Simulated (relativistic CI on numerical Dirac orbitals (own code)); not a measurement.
Inner-shell lines of Sb44+

Calculated at this level of theory: Dirac-Coulomb-Breit CI, separate exchange-only KLI orbitals for each configuration, a model potential for QED, unscaled Slater integrals (own radial code, finite nucleus).

Configuration list: 1s²2s²2p³, 1s2s²2p⁴, 1s2s²2p³3p, 1s²2s2p⁴, 1s2s2p⁵, 1s2s2p⁴3p. Levels of other configurations are missing.

The table holds the strongest lines. The upper levels have an inner-shell vacancy. Auger decay, open to those above the ionisation limit, is not computed, and radiative decays to configurations outside the model are missing too. Absolute energies can be off by a few tenths of a per cent, so close lines can change order. LS names give the leading component, which can be well under half, for lower levels too. Brackets number the levels in order of energy.

```tsv
E (eV)	Upper	Lower	A (s⁻¹)	gA (s⁻¹)
26391.0	1s2s²2p⁴ ⁴P5/2 [14]	1s²2s²2p³ ²D°5/2 [3]	1.47e+15	8.81e+15
26398.1	1s2s2p⁵ ⁴P°5/2 [21]	1s²2s2p⁴ ⁴P3/2 [9]	1.77e+15	1.06e+16
26399.9	1s2s2p⁵ ²P°3/2 [27]	1s²2s2p⁴ ²S1/2 [13]	2.33e+15	9.31e+15
26410.3	1s2s²2p⁴ ⁴P5/2 [14]	1s²2s²2p³ ⁴S°3/2 [2]	1.95e+15	1.17e+16
26411.1	1s2s²2p⁴ ²D5/2 [18]	1s²2s²2p³ ²P°3/2 [8]	2.50e+15	1.50e+16
26429.4	1s2s²2p⁴ ²P3/2 [15]	1s²2s²2p³ ²D°5/2 [3]	2.95e+15	1.18e+16
26646.6	1s2s2p⁵ ⁴P°3/2 [22]	1s²2s2p⁴ ²S1/2 [6]	2.20e+15	8.79e+15
26665.0	1s2s2p⁵ ⁴P°5/2 [21]	1s²2s2p⁴ ⁴P5/2 [5]	3.91e+15	2.35e+16
26680.8	1s2s2p⁵ ²P°1/2 [23]	1s²2s2p⁴ ²P3/2 [7]	6.82e+15	1.36e+16
26688.8	1s2s²2p⁴ ²D3/2 [20]	1s²2s²2p³ ²P°1/2 [4]	2.39e+15	9.57e+15
26691.3	1s2s²2p⁴ ²D5/2 [18]	1s²2s²2p³ ²D°5/2 [3]	3.76e+15	2.26e+16
26694.3	1s2s²2p⁴ ²P3/2 [15]	1s²2s²2p³ ²P°3/2 [1]	7.00e+15	2.80e+16
26696.1	1s2s²2p⁴ ⁴P3/2 [17]	1s²2s²2p³ ⁴S°3/2 [2]	3.32e+15	1.33e+16
26697.9	1s2s2p⁵ ²P°3/2 [27]	1s²2s2p⁴ ²D5/2 [10]	5.73e+15	2.29e+16
26704.4	1s2s2p⁵ ⁴P°1/2 [26]	1s²2s2p⁴ ⁴P3/2 [9]	6.70e+15	1.34e+16
26706.2	1s2s2p⁵ ²P°3/2 [24]	1s²2s2p⁴ ²P3/2 [7]	2.88e+15	1.15e+16
26710.4	1s2s2p⁵ ⁴P°3/2 [22]	1s²2s2p⁴ ⁴P5/2 [5]	4.85e+15	1.94e+16
26718.7	1s2s²2p⁴ ²S1/2 [25]	1s²2s²2p³ ²P°3/2 [8]	7.90e+15	1.58e+16
26720.5	1s2s²2p⁴ ²D3/2 [20]	1s²2s²2p³ ²D°5/2 [3]	5.18e+15	2.07e+16
26723.3	1s2s²2p⁴ ²P1/2 [19]	1s²2s²2p³ ⁴S°3/2 [2]	5.78e+15	1.16e+16
```

Time and hardware: the run behind this took 0.25 s of wall time on one thread (processor not recorded).
